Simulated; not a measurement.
The same ligand exchange along the group B, Al, In.

Gas-phase electronic energies from the program, PBE0-D4/def2-TZVP geometries. CBS: MP2 limit from def2 TZ/QZ plus the TZ coupled-cluster correction, frozen cores. This one scheme is used for every species. Functionals use def2-TZVPP. def2 core potentials past Kr. For In outer-core shells are correlated without core-valence functions, which leaves a few kJ/mol of doubt a bond. Each species was taken in one conformer, which may not be the lowest.

```
                                                reaction  CCSD(T)/CBS(def2) (eV)
                        `CB(S)S` + HCl → `SB(S)Cl` + CH₄                       ?
`[CH3][Al]([SH])[SH]` + HCl → `[SH][Al]([SH])[Cl]` + CH₄                   -1.69
`[CH3][In]([SH])[SH]` + HCl → `[SH][In]([SH])[Cl]` + CH₄                   -1.36
```

Problem. Fill in the missing values. (Estimate.)

Solution. Computed: `CB(S)S` + HCl → `SB(S)Cl` + CH₄: -0.76 eV.

Largest T1 diagnostic: 0.013, for `[SH][In]([SH])[Cl]`.

Wall-clock times of runs on species here: PBE0-D4/def2-TZVP vibrational analysis (6 runs), 1.5 s to 4 min each. They ran on 2 to 4 threads of Arm Neoverse V1 or Intel Xeon Platinum 8375C (where recorded). Some shared hosts; development build.
